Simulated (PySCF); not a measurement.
**Radial density of At⁻ (astatine, charge -1)**

UHF, [Rn], closed-shell 1S. All numbers are calculated (PySCF 2.14, scalar relativity through the core potential, in aug-cc-pVQZ-PP with one added diffuse shell each of s, p, d, f, g type with ECP60MDF (8s8p6d4f3g, 117 functions)). This is the valence pseudo-density: the core potential removes the inner electrons and smooths the orbitals near the nucleus.

```csv
r (bohr),4πr²ρ (e/bohr)
0.00475,1.171e-05
0.00799,2.885e-05
0.0134,6.208e-05
0.0226,0.0001175
0.0380,0.0001854
0.0640,0.0003341
0.108,0.001348
0.181,0.01321
0.304,0.2855
0.512,7.138
0.861,24.22
1.45,8.930
2.44,3.636
4.10,0.8143
6.89,0.04981
11.6,0.0004874
```

Energies and moments cover only the electrons outside the core potential. Spin-orbit coupling, which splits the p, d and f shells strongly at this Z, is absent.
